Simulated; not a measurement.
**Nudged elastic band run: BH$_{3}$C$_{18}$**

Input file:

```yaml
crystal:
  lattice:
    - [7.398, 0.0, 0.0]
    - [-3.699, 6.406856, 0.0]
    - [0.0, 0.0, 12.0]
  atoms:
    - { symbol: C, position: [-0.01126273, -0.02312651, 0.06887397] }
    - { symbol: C, position: [0.21239687, 0.08919929, 0.06899968] }
    - { symbol: C, position: [-0.00966576, 0.31038074, 0.06843653] }
    - { symbol: C, position: [0.21060101, 0.42059877, 0.06874229] }
    - { symbol: C, position: [-0.01197551, 0.64161769, 0.07127611] }
    - { symbol: C, position: [0.21167945, 0.753947, 0.07750655] }
    - { symbol: C, position: [0.32428366, -0.02182027, 0.07117447] }
    - { symbol: C, position: [0.54384844, 0.08764917, 0.06858902] }
    - { symbol: C, position: [0.32279088, 0.30898656, 0.0681362] }
    - { symbol: C, position: [0.54505021, 0.42062799, 0.06828421] }
    - { symbol: C, position: [0.32262577, 0.64291271, 0.07126744] }
    - { symbol: C, position: [0.54573896, 0.75554306, 0.06884256] }
    - { symbol: C, position: [0.65580556, -0.02446911, 0.06851656] }
    - { symbol: C, position: [0.87834287, 0.08730935, 0.06819402] }
    - { symbol: C, position: [0.65524964, 0.31033141, 0.06775019] }
    - { symbol: C, position: [0.87866622, 0.42225055, 0.06857747] }
    - { symbol: C, position: [0.65691027, 0.64341707, 0.06834486] }
    - { symbol: C, position: [0.87697484, 0.75400512, 0.06920588] }
    - { symbol: B, position: [0.21706417, 0.74796833, 0.26248484] }
    - { symbol: H, position: [0.11955483, 0.56088873, 0.27330103] }
    - { symbol: H, position: [0.40408008, 0.8374914, 0.27345046] }
    - { symbol: H, position: [0.12758748, 0.84539193, 0.27467006] }
basis:
  ecutwfc: 420.0
kpoints:
  mp_grid: { grid: [2, 2, 1] }
hamiltonian:
  xc: pbesol
  pseudopotentials: { kind: paw, paw: { folder: soft_1 } }
scf:
  occupations: { method: gaussian, width: 0.02 }
  lower_state_search: "off"
neb:
  images: 5
  f_tol: 0.05
  initial_path: idpp
  max_iterations: 46
  final_atoms:
    - { symbol: C, position: [0.00297079, -0.01798957, 0.06542487] }
    - { symbol: C, position: [0.22627897, 0.09554664, 0.06293699] }
    - { symbol: C, position: [0.00636716, 0.3142338, 0.07295041] }
    - { symbol: C, position: [0.22494801, 0.42686682, 0.06738058] }
    - { symbol: C, position: [0.00596789, 0.65585241, 0.1097562] }
    - { symbol: C, position: [0.23003105, 0.76351158, 0.07849861] }
    - { symbol: C, position: [0.33780814, -0.01572235, 0.06435281] }
    - { symbol: C, position: [0.55957152, 0.09606874, 0.06243552] }
    - { symbol: C, position: [0.33699652, 0.31552221, 0.06150129] }
    - { symbol: C, position: [0.55943761, 0.42673974, 0.06703116] }
    - { symbol: C, position: [0.33881012, 0.65058557, 0.07156858] }
    - { symbol: C, position: [0.5611113, 0.76326145, 0.06762442] }
    - { symbol: C, position: [0.67073336, -0.01612218, 0.06630214] }
    - { symbol: C, position: [0.89344466, 0.095015, 0.064247] }
    - { symbol: C, position: [0.66538697, 0.31430758, 0.07129017] }
    - { symbol: C, position: [0.8861646, 0.41638112, 0.1125403] }
    - { symbol: C, position: [0.67242399, 0.65160532, 0.07143407] }
    - { symbol: C, position: [0.89159466, 0.7629534, 0.07851697] }
    - { symbol: B, position: [0.14036245, 0.74735433, 0.22310534] }
    - { symbol: H, position: [-0.13746984, 0.37172712, 0.20213034] }
    - { symbol: H, position: [0.16426565, 0.62242164, 0.27603223] }
    - { symbol: H, position: [0.17621039, 0.91186977, 0.26102326] }
  order_check: true
```

Command:

```bash
$ dft run input.yaml --threads 1 --pin off --max-ram 3072MiB --backend cpu --events-out ev --progress --plain --runs-dir out
```

Output, in part (warnings, iteration lines):

```
NEB end point (image 0): max|allowed force component| = 2.596e-2 eV/Å (the criterion of neb.relax_end_points is 1.000e-2)
NEB end point (image 6): max|allowed force component| = 2.558e-2 eV/Å (the criterion of neb.relax_end_points is 1.000e-2)
NEB iter   1: max|band force component| = 3.093e0 eV/Å  barrier→ = 3.4075 eV  barrier← = 2.1876 eV  Δτ_max = 0.2000 Å  (98 SCF iters)
NEB iter   2: max|band force component| = 2.655e0 eV/Å  barrier→ = 2.5399 eV  barrier← = 1.3201 eV  Δτ_max = 0.2000 Å  (71 SCF iters)
NEB iter   3: max|band force component| = 5.567e0 eV/Å  barrier→ = 1.9290 eV  barrier← = 0.7092 eV  Δτ_max = 0.1000 Å  (56 SCF iters)
NEB iter   4: max|band force component| = 8.070e-1 eV/Å  barrier→ = 1.6512 eV  barrier← = 0.4314 eV  Δτ_max = 0.1986 Å  (46 SCF iters)
NEB iter   5: max|band force component| = 1.192e0 eV/Å  barrier→ = 1.6094 eV  barrier← = 0.3896 eV  CI = image 5  Δτ_max = 0.2000 Å  (53 SCF iters)
NEB iter   6: max|band force component| = 1.892e0 eV/Å  barrier→ = 2.2104 eV  barrier← = 0.9906 eV  CI = image 5  Δτ_max = 0.1002 Å  (59 SCF iters)
NEB iter   7: max|band force component| = 7.877e-1 eV/Å  barrier→ = 2.2468 eV  barrier← = 1.0269 eV  CI = image 5  Δτ_max = 0.1754 Å  (58 SCF iters)
NEB iter   8: max|band force component| = 8.713e-1 eV/Å  barrier→ = 2.1171 eV  barrier← = 0.8972 eV  CI = image 5  Δτ_max = 0.0900 Å  (45 SCF iters)
[... lines left out ...]
NEB iter  46: max|band force component| = 5.583e-1 eV/Å  barrier→ = 1.5729 eV  barrier← = 0.3531 eV  CI = image 5  Δτ_max = 0.1001 Å  (37 SCF iters)
Error: NEB band did not converge after 46 iterations, 2 of which met `neb.f_tol` and sent the band, or an image, back on the path (`neb.climbing`): max|band force component| = 5.58e-1 eV/Å (threshold 5.0e-2); raise `neb.max_iterations` in a new run, which can start from the last band evaluated …
```

It did not converge within its limit. The band force fell under the threshold earlier too, but the program's further tests of the path sent the band on. The band didn't meet its force threshold, so its energies are provisional: the largest band force was still 0.56 eV/Å, and over the last iterations the top stayed at 1.57 eV. Limits of this set-up: coarse k mesh, slab without dipole correction, no dispersion correction for a molecule that may bind weakly, PAW files made for another functional.

Final band (atoms are numbered from 1 in the order of the input):

```tsv
image	path coordinate (Å)	energy (eV)	B19–H20 (Å)	C5–B19 (Å)	C16–H20 (Å)
0	0.00	0.00	1.21	2.72	2.90
1	1.49	0.06	1.20	2.57	2.74
2	2.97	0.05	1.21	2.34	2.92
3	4.46	0.07	1.20	2.31	2.52
4	5.95	0.83	1.29	1.71	1.42
5	7.38	1.57	2.15	1.60	1.13
6	8.67	1.22	2.51	1.62	1.11
```

The run took 42 min on 1 thread of Arm Neoverse V2, on a shared host, peak memory 0.96 GiB.
